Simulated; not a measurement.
Reaction (formal exchange of groups at the Si–B bond): `C[Si](C)(F)BF` + `CC(F)F` → `C[Si](C)(F)F` + `CC(F)BF`

Calculated with an electronic-structure code (gas phase, PBE0-D4/def2-TZVP geometries, no zero-point term in ΔE). CBS: MP2 limit from def2 TZ/QZ plus the TZ coupled-cluster correction, frozen cores. Functionals use def2-TZVPP. B3LYP here is the variant with VWN-RPA as its local correlation; programs differ in this. Each species was taken in one conformer, which may not be the lowest.

`C[Si](C)(F)BF`:

Cartesian coordinates in Å:
```
C -0.612 -1.604 -0.247
Si -0.314 0.236 -0.275
C 1.461 0.621 -0.699
F -1.243 0.867 -1.435
B -0.855 1.100 1.494
F -0.217 0.723 2.596
H -0.321 -2.056 -1.199
H -1.664 -1.837 -0.069
H -0.023 -2.074 0.545
H 1.628 1.697 -0.786
H 1.739 0.157 -1.649
H 2.130 0.237 0.076
H -1.709 1.934 1.647
```

`CC(F)F`:

Z-matrix (Å, degrees):
```
C
C 1 1.497
H 1 1.091 2 109.4
H 1 1.091 2 109.9 3 -120.0
H 1 1.090 2 109.9 3 120.0
F 2 1.361 1 110.3 3 58.9
F 2 1.361 1 110.3 3 -59.0
H 2 1.095 1 114.0 3 180.0
```

`C[Si](C)(F)F`:

Cartesian coordinates in Å:
```
C 0.608 -0.054 -1.476
Si 0.469 0.308 0.328
C -1.086 -0.259 1.142
F 1.712 -0.355 1.079
F 0.617 1.881 0.547
H -0.202 0.425 -2.032
H 0.559 -1.129 -1.662
H 1.557 0.317 -1.869
H -1.959 0.212 0.685
H -1.077 -0.003 2.204
H -1.198 -1.343 1.055
```

`CC(F)BF`:

```xyz
10

C    -0.902   -0.623    0.449
C     0.349    0.236    0.423
F     1.367   -0.416    1.120
B     0.822    0.590   -1.034
F    -0.005    1.287   -1.796
H    -1.197   -0.830    1.479
H    -0.734   -1.576   -0.058
H    -1.723   -0.105   -0.051
H     0.146    1.173    0.964
H     1.877    0.263   -1.496
```

```csv
level,ΔE (kJ/mol)
PBE-D4,-209.9
PBE0-D4,-218.1
B3LYP-D4,-226.8
B2PLYP,-232.6
CCSD(T)/def2-TZVPP,-229.7
HF/def2-QZVPP,-238.0
HF/CBS(def2),-238.3
CCSD/CBS(def2),-237.1
```

Problem. What does CCSD(T)/CBS give? (An estimate is asked.)

Solution. Computed: -234.6 kJ/mol. The listed levels differ from it by 24.7, 16.5, 7.8, 2.0, 4.9, -3.4, -3.7, -2.5 kJ/mol.

Largest T1 diagnostic among the species: 0.012.

From PBE to PBE0 (25 % exact exchange), in def2-TZVPP and without D4, ΔE moves by −8.3 kJ/mol.

CCSD(T)/CBS has its own doubt, a few kJ/mol and more with outer-core shells, so smaller differences from it don't rank the levels.

Wall times of runs on species here (8 to 13 atoms): PBE-D4/def2-TZVPP single point (4 runs), 1.4 to 2.5 s each on 2 to 4 threads, plus one NVIDIA H100 GPU for one of the runs; B3LYP-D4/def2-TZVPP single point (4 runs), 2.6 to 3.9 s each on 2 to 4 threads, plus one NVIDIA H100 GPU for one of the runs; PBE0-D4/def2-TZVP relaxation (4 runs), 15 to 43 s each on 2 to 4 threads, plus one NVIDIA H100 GPU for one of the runs; CCSD(T)/def2-TZVPP single point (4 runs), 63 s to 4.9 min each on 2 to 4 threads, plus one NVIDIA H100 GPU for one of the runs. They ran on AMD EPYC 7R13 or Arm Neoverse V2 (where recorded). Some hosts and some GPUs were shared, so the times are rough. The program was a development build.
